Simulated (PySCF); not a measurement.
**Basis-set dependence of population analyses: `C[B@@H-]([NH3+])C#N`**

C₂H₇BN₂.
Numbering: `[CH3:1][B@@H-:2]([NH3+:3])[C:4]#[N:5]` (hydrogens: H6, H7, H8 on C1; H9 on B2; H10, H11, H12 on N3)

PBE0 throughout (PySCF), one geometry, spherical d and f functions. Isolated species at its PBE0-D3(BJ)/def2-SVP geometry, gas phase. Atoms taken as equivalent share a column and are averaged. The first 7 of 8 kinds of atom are listed.

Mulliken charges (e):

| basis | functions | C1 | B2 | N3 | C4 | N5 | H6/H7/H8 | H9 |
| --- | --- | --- | --- | --- | --- | --- | --- | --- |
| STO-3G | 32 | -0.323 | +0.157 | -0.410 | -0.062 | -0.260 | +0.055 | -0.081 |
| 6-31G | 59 | -0.655 | +0.363 | -0.889 | -0.041 | -0.329 | +0.148 | -0.044 |
| pcSseg-0 | 59 | -0.970 | +0.532 | -0.821 | -0.133 | -0.416 | +0.214 | +0.057 |
| 6-31G* | 84 | -0.665 | +0.184 | -0.888 | +0.074 | -0.360 | +0.160 | -0.033 |
| cc-pVDZ | 105 | -0.146 | -0.102 | +0.057 | -0.100 | -0.186 | +0.032 | -0.045 |
| def2-SVP | 105 | -0.157 | -0.139 | -0.024 | -0.146 | -0.114 | +0.039 | -0.037 |
| 6-311+G(2d,p) | 177 | -0.587 | +0.241 | -0.609 | -0.041 | -0.372 | +0.140 | -0.009 |
| aug-cc-pVDZ | 178 | +0.632 | +0.019 | -0.013 | +0.074 | -0.527 | -0.293 | +0.519 |
| def2-TZVP | 197 | -0.449 | -0.083 | -0.413 | -0.225 | -0.074 | +0.121 | +0.005 |
| IGLO-III | 245 | -0.479 | +0.190 | -0.565 | -0.036 | -0.346 | +0.107 | -0.031 |
| cc-pVTZ | 248 | -0.401 | -0.049 | -0.011 | -0.165 | -0.150 | +0.094 | -0.011 |

IAO charges (e):

```
        basis  functions      C1      B2      N3      C4      N5  H6/H7/H8      H9
       STO-3G         32  -0.508  -0.069  -0.361  -0.036  -0.210    +0.119  -0.009
        6-31G         59  -0.558  -0.076  -0.440  +0.018  -0.271    +0.138  -0.007
     pcSseg-0         59  -0.551  -0.096  -0.410  +0.025  -0.266    +0.136  -0.009
       6-31G*         84  -0.541  -0.075  -0.424  +0.024  -0.274    +0.133  -0.011
      cc-pVDZ        105  -0.541  -0.084  -0.417  +0.019  -0.265    +0.133  -0.009
     def2-SVP        105  -0.531  -0.090  -0.408  +0.022  -0.265    +0.130  -0.012
6-311+G(2d,p)        177  -0.560  -0.083  -0.439  +0.032  -0.284    +0.139  -0.006
  aug-cc-pVDZ        178  -0.557  -0.084  -0.434  +0.031  -0.283    +0.138  -0.006
    def2-TZVP        197  -0.560  -0.081  -0.439  +0.031  -0.282    +0.139  -0.007
     IGLO-III        245  -0.561  -0.082  -0.441  +0.032  -0.284    +0.139  -0.006
      cc-pVTZ        248  -0.561  -0.082  -0.439  +0.028  -0.278    +0.139  -0.007
```

Some averages cover members that differ in this geometry, most widely: H6/H7/H8, Mulliken in aug-cc-pVDZ -0.326 to -0.241; H6/H7/H8, Mulliken in 6-31G +0.130 to +0.179; H6/H7/H8, Mulliken in 6-31G* +0.143 to +0.191; H6/H7/H8, Mulliken in pcSseg-0 +0.199 to +0.241 e.

**Question.** Which scheme is steadiest as the basis changes?

**Answer.** Largest range over the bases for any column: IAO 0.08 e, Mulliken 1.60 e. IAO charges move least and Mulliken charges most, counted in e. Without the minimal STO-3G basis the ranges are IAO 0.03, Mulliken 1.60 e.

**Question.** How much do the charges still move between the two largest bases, IGLO-III and cc-pVTZ?

**Answer.** At most, over all atoms: Mulliken 0.553 e, IAO 0.006 e.

**Question.** What do the same runs give for the total energy, the frontier levels and the dipole moment?

**Answer.** 
```json
{"basis": "STO-3G", "energy (Eh)": "-211.8637", "HOMO (eV)": "-5.80", "LUMO (eV)": "5.23", "μ (D)": "7.34"}
{"basis": "6-31G", "energy (Eh)": "-214.4811", "HOMO (eV)": "-7.81", "LUMO (eV)": "0.47", "μ (D)": "7.41"}
{"basis": "pcSseg-0", "energy (Eh)": "-214.0622", "HOMO (eV)": "-8.08", "LUMO (eV)": "0.15", "μ (D)": "7.46"}
{"basis": "6-31G*", "energy (Eh)": "-214.5351", "HOMO (eV)": "-7.75", "LUMO (eV)": "0.55", "μ (D)": "7.22"}
{"basis": "cc-pVDZ", "energy (Eh)": "-214.5566", "HOMO (eV)": "-7.83", "LUMO (eV)": "0.09", "μ (D)": "7.12"}
{"basis": "def2-SVP", "energy (Eh)": "-214.3868", "HOMO (eV)": "-7.90", "LUMO (eV)": "0.08", "μ (D)": "7.20"}
{"basis": "6-311+G(2d,p)", "energy (Eh)": "-214.6112", "HOMO (eV)": "-8.11", "LUMO (eV)": "-1.00", "μ (D)": "7.20"}
{"basis": "aug-cc-pVDZ", "energy (Eh)": "-214.5732", "HOMO (eV)": "-8.08", "LUMO (eV)": "-1.10", "μ (D)": "7.14"}
{"basis": "def2-TZVP", "energy (Eh)": "-214.6262", "HOMO (eV)": "-8.07", "LUMO (eV)": "-0.47", "μ (D)": "7.18"}
{"basis": "IGLO-III", "energy (Eh)": "-214.6341", "HOMO (eV)": "-8.10", "LUMO (eV)": "-0.72", "μ (D)": "7.17"}
{"basis": "cc-pVTZ", "energy (Eh)": "-214.6222", "HOMO (eV)": "-8.03", "LUMO (eV)": "-0.38", "μ (D)": "7.12"}
```

The dipole is fixed by the density alone, so its range of 0.34 D shows that the density itself changes with the basis, not only its division among atoms.

Run times: 11 timed runs behind this (inputs of 12 atoms) needed 2.3 to 27 s of wall time each (median 8 s), on one thread of Arm Neoverse V1. For example: PBE0/STO-3G NMR shielding, 2.3 s; PBE0/6-31G NMR shielding, 4.6 s; PBE0/def2-SVP NMR shielding, 7.6 s; PBE0/6-311+G(2d,p) NMR shielding, 16 s; PBE0/def2-TZVP NMR shielding, 19 s; PBE0/cc-pVTZ NMR shielding, 27 s. Each time covers all that its run computed. The hosts were shared with other jobs.
